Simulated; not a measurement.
# One molecule, several partners

CH₄S (SMILES CS) beside different partners, each pair relaxed from a docking trial to one local arrangement, named by its closest contact against the van der Waals radii; a more strongly bound one may exist. Pairs that react, share a proton or have a doubtful reference are left out. Counterpoise interaction energies from the frozen fragments; negative means bound. Gas-phase electronic energies, without zero-point energy, by CCSD(T) at an estimated basis limit (MP2 extrapolated from triple and quadruple zeta, plus CCSD(T) − MP2 in triple zeta); the program, def2-TZVPPD and QZVPPD, frozen cores, on PBE0-D4/def2-TZVP (TZVPD for anions) structures. Extrapolation: Hartree–Fock as exp(−7.88 √X), correlation as X^−2.97.

```
                            partner  closest contact, atom of CH₄S first (Å)  interaction energy (kcal/mol)
CHF₃O₃S (SMILES OS(=O)(=O)C(F)(F)F)                               S···H 2.06                              ?
             C₆H₆ (SMILES c1ccccc1)                               H···C 2.73                          -3.43
              BH₃O₃ (SMILES OB(O)O)                               S···H 2.47                          -6.75
                                Cl⁻                              H···Cl 2.05                         -15.12
                                 H₂                               S···H 3.01                          -0.68
```

Q: What is the interaction energy with CHF₃O₃S (SMILES OS(=O)(=O)C(F)(F)F)? (To be estimated.)

A: The calculation gives: -12.47 kcal/mol. It counts from the two fragments frozen as in the pair.

Q: Which of these pairs would not bind at these structures without electron correlation? (Judge from chemistry; the calculation decides.)

A: Computed: C₆H₆ (SMILES c1ccccc1), H₂: the Hartree–Fock interaction is repulsive at this distance, so correlation does the binding there; at its own, longer distance Hartree–Fock may still bind a polar pair.

The T1 diagnostic stays at or below 0.016. The restricted Hartree–Fock reference is unstable towards an unrestricted one at one or more of these structures.

For scale, one of the runs: CCSD(T)/def2-TZVPPD, 501 basis functions (an equivalent command: `dft run in.yaml --threads 6 --backend cuda`). Hardware: 6 CPU threads and a share of one NVIDIA H100, shared host. Wall time 41 s; peak host memory 2.9 GiB.
